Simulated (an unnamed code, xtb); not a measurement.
One start relaxed at several levels (xtb for GFN2-xTB, else the unnamed code in def2-TZVP; correlated levels with the program's default frozen cores; the unnamed code runs restricted): [HOSi]+ (intended: bonds O1–Si2, Si2–H3), every atom displaced at random, sigma 0.30 A.

```xyz
3

O      0.0162     0.9820    -1.3696
Si     0.0138     0.5807     0.1410
H     -0.0300    -1.5627     1.2286
```
Charge +1, spin multiplicity 1.

Bonds are judged by distance (1.2 times the sum of covalent radii, 1.32 for bridging hydrogen, 1.5 where pieces are held stiffly; atoms across a flat four-ring of two O, N, S or halogen bridges, and doubly bridged s-block atoms, are not joined).

```
level     first stationary point  lowering from it (kcal/mol)  final structure  point group  O–Si bonds (Å)  Si–H bonds (Å)  lowest mode (cm⁻¹)  rough cost (core-s, shared machine)
--------  ----------------------  ---------------------------  ---------------  -----------  --------------  --------------  ------------------  -----------------------------------
GFN2-xTB                 minimum                          0.0       same bonds          C∞v           1.481           1.449                 626                                    -
HF                       minimum                          0.0       same bonds          C∞v           1.451           1.461                 532                                   10
r2SCAN0                  minimum                          0.0       same bonds          C∞v           1.477           1.476                 460                                   30
MP2                      minimum                          0.0       same bonds          C∞v           1.510           1.475                 426                                   30
CCSD(T)                  minimum                          0.0       same bonds          C∞v             [?]             [?]                 [?]                                  100
```

Question: Estimate the withheld CCSD(T) entries.

Answer: 
- CCSD(T), O–Si bonds (Å): 1.501
- CCSD(T), Si–H bonds (Å): 1.482
- CCSD(T), lowest mode (cm⁻¹): 410

GFN2-xTB: Another start of this set ends 8.48 kcal/mol lower at this level (bonds 1 H–O, 1 O–Si; C∞v).
HF: Another start of this set ends 77.8 kcal/mol lower at this level (bonds 1 H–O, 1 O–Si; C∞v).
r2SCAN0: Another start of this set ends 67.2 kcal/mol lower at this level (bonds 1 H–O, 1 O–Si; C∞v).
MP2: Another start of this set ends 59.1 kcal/mol lower at this level (bonds 1 H–O, 1 O–Si; C∞v).
CCSD(T): Another start of this set ends 63.8 kcal/mol lower at this level (bonds 1 H–O, 1 O–Si; C∞v).
CCSD(T): The T1 diagnostic is 0.032, a warning sign for a single-reference method.
